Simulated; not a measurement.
Input:

Input:
```yaml
crystal:
  periodic: [false, false, false]
  atoms:
    - {symbol: C, position_ang: [0.00915905, 0.00856128, -0.00705917]}
    - {symbol: Te, position_ang: [-0.02589016, -0.02464586, 1.89769183]}
    - {symbol: Te, position_ang: [0.05021706, 0.04718199, -1.91061405]}
basis:
  gaussian:
    orbitals: def2-TZVP
hamiltonian:
  xc: b3lyp
  dispersion: d3bj
relax: {f_tol: 0.002, max_steps: 150}
```

### Question
What final total energy does it print?

### Answer
-574.31401 Eh (B3LYP-D3(BJ)/def2-TZVP). The basis has 131 functions.
